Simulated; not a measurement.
All-electron atom: Th+ in [Rn] 6d(up 0.875, down 0.125) 7s2 (fractional occupations, a model configuration).

Calculated with a radial shooting solver on a logarithmic mesh with Libxc functionals: scalar-relativistic Kohn-Sham, PBE, spin-polarised, spherical densities, finite nucleus; Fermi nuclear charge, rms radius 5.7848 fm.

Energy parts (eV):
| part | energy |
|---|---|
| total | -719285.08 |
| kinetic | 837479.71 |
| electron-nucleus | -1812431.56 |
| Hartree | 267994.16 |
| exchange-correlation | -12327.39 |

Orbitals (lengths in bohr, moments of r in powers of bohr):
\begin{tabular}{lrrr}
orbital & occ. & eigenvalue (eV) & <r> \\ \hline
1s up & 1 & -109917.6 & 0.01410 \\
1s down & 1 & -109917.6 & 0.01410 \\
2s up & 1 & -20391.38 & 0.05924 \\
2s down & 1 & -20391.37 & 0.05924 \\
2p up & 3 & -17078.46 & 0.05487 \\
2p down & 3 & -17078.45 & 0.05487 \\
3s up & 1 & -5116.820 & 0.1528 \\
3s down & 1 & -5116.815 & 0.1528 \\
3p up & 3 & -4191.211 & 0.1565 \\
3p down & 3 & -4191.206 & 0.1565 \\
3d up & 5 & -3357.879 & 0.1422 \\
3d down & 5 & -3357.870 & 0.1422 \\
4s up & 1 & -1292.125 & 0.3318 \\
4s down & 1 & -1292.115 & 0.3318 \\
4p up & 3 & -989.2936 & 0.3565 \\
4p down & 3 & -989.2841 & 0.3565 \\
4d up & 5 & -674.2789 & 0.3707 \\
4d down & 5 & -674.2675 & 0.3707 \\
4f up & 7 & -337.0228 & 0.3702 \\
4f down & 7 & -337.0103 & 0.3702 \\
5s up & 1 & -290.4355 & 0.6976 \\
5s down & 1 & -290.3981 & 0.6976 \\
5p up & 3 & -198.1408 & 0.7848 \\
5p down & 3 & -198.1068 & 0.7848 \\
5d up & 5 & -98.4567 & 0.9286 \\
5d down & 5 & -98.4262 & 0.9284 \\
6s up & 1 & -53.3346 & 1.533 \\
6s down & 1 & -53.1708 & 1.530 \\
6p up & 3 & -30.7546 & 1.864 \\
6p down & 3 & -30.4547 & 1.859 \\
6d up & 0.875 & -9.7219 & 2.840 \\
6d down & 0.125 & -9.3116 & 2.858 \\
7s up & 1 & -10.2342 & 3.700 \\
7s down & 1 & -9.9105 & 3.734 \\
\end{tabular}

The highest occupied level is 6d down at -9.312 eV. The spin density at the nucleus is -1.439 e/bohr^3 (1s 0.009, 2s -0.244, 3s -0.004, 4s 0.206, 5s -0.039, 6s -7.019, 7s 5.652). Spin moment in Bohr magnetons: 0.75. The electron density at the nucleus is 5.728e+06 e/bohr^3 (large components only).

The calculation behind this took 0.43 s of wall time on one thread (processor not recorded).
